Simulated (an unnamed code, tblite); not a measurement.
Spin states of NiH2(phosphinine)2 (C10H12NiP2), formally d⁸, each relaxed with PBE-D4/def2-SVP in the unnamed code. Electronic energies in the gas phase.

The xTB rows come from tblite. In the singlet, H2 and H3 lie 0.91 Å apart (atoms count from 1), so these atoms are partly bonded to each other. In the triplet, H2 and H3 lie 0.86 Å apart (atoms count from 1), so H2 has formed as a molecule.

Singlet geometry:

```xyz
25

Ni   -1.284    0.647   -1.211
H    -2.023    1.481   -2.334
H    -2.616    0.855   -2.039
P    -1.673   -0.959    0.078
C    -2.441   -0.954    1.645
C    -2.576   -2.088    2.452
C    -2.113   -3.367    2.094
C    -1.469   -3.616    0.869
C    -1.216   -2.635   -0.095
H    -2.833    0.010    2.007
H    -3.078   -1.973    3.428
H    -2.259   -4.201    2.797
H    -1.142   -4.648    0.655
H    -0.697   -2.918   -1.024
P     0.634    1.478   -1.066
C     2.116    0.967   -1.833
C     3.361    1.562   -1.600
C     3.566    2.637   -0.718
C     2.514    3.223    0.009
C     1.183    2.798   -0.064
H     2.050    0.123   -2.538
H     4.235    1.161   -2.141
H     4.584    3.035   -0.591
H     2.751    4.069    0.676
H     0.423    3.313    0.545
```

Triplet geometry:

```xyz
25

Ni   -0.332   -1.337    0.405
H    -0.158   -2.858    1.024
H    -0.911   -2.581    1.324
P    -1.791    0.070    1.162
C    -3.539   -0.086    1.306
C    -4.400    1.009    1.349
C    -3.983    2.355    1.261
C    -2.627    2.721    1.120
C    -1.569    1.816    1.058
H    -3.952   -1.104    1.379
H    -5.481    0.810    1.457
H    -4.744    3.149    1.303
H    -2.386    3.796    1.058
H    -0.537    2.187    0.951
P     1.712   -1.244   -0.297
C     2.539    0.279   -0.618
C     3.652    0.378   -1.452
C     4.236   -0.711   -2.136
C     3.731   -2.026   -2.040
C     2.622   -2.389   -1.277
H     2.150    1.179   -0.116
H     4.109    1.374   -1.581
H     5.117   -0.527   -2.769
H     4.246   -2.819   -2.609
H     2.295   -3.441   -1.262
```

Run but left out: HF/STO-3G (singlet: restricted singlet, unstable in another Hartree–Fock run and untested here); HF/def2-SVP, MP2/def2-SVP (singlet: restricted singlet, unstable towards broken spin symmetry).

Only these spin states were relaxed.

```
          level  triplet − singlet (kcal/mol)  lowest of these                                  remarks
       GFN1-xTB                          40.7          singlet                                        –
PBE-D4/def2-SVP                          40.6          singlet  restricted SCF unstable in HF (singlet)
```

**Question.** Estimate the rows for GFN2-xTB, PBE0-D4/def2-SVP.

**Answer.** 
```json
{"level": "GFN2-xTB", "triplet − singlet (kcal/mol)": "60.0", "lowest of these": "singlet", "remarks": "–"}
{"level": "PBE0-D4/def2-SVP", "triplet − singlet (kcal/mol)": "25.2", "lowest of these": "singlet", "remarks": "restricted SCF unstable in HF (singlet)"}
```

The xTB methods have no spin-polarisation term.

**Question.** How do the metal–ligand distances follow the spin state?

**Answer.** 
| state | donor atoms | mean metal–ligand distance (Å) | range (Å) | Mulliken spin on the metal (PBE0) |
| --- | --- | --- | --- | --- |
| singlet | 4 | 1.839 | 1.58–2.10 | 0 |
| triplet | 4 | 1.907 | 1.65–2.16 | 1.14 |

⟨S²⟩ at PBE0-D4/def2-TZVP: singlet 0.00 (pure 0.00).

Wall time of the runs with 25 atoms in the input: PBE-D4/def2-SVP single point in the unnamed code (2 runs), 4 to 10 s each on 6 threads; PBE0-D4/def2-SVP single point in the unnamed code (2 runs), 7 to 21 s each on 6 threads; PBE-D4/def2-SVP relaxation in the unnamed code (2 runs), 27 s to 2.6 min each on 6 threads. They ran on Intel Xeon at 2.7 GHz. The hosts were shared, and the unnamed code was a development build.
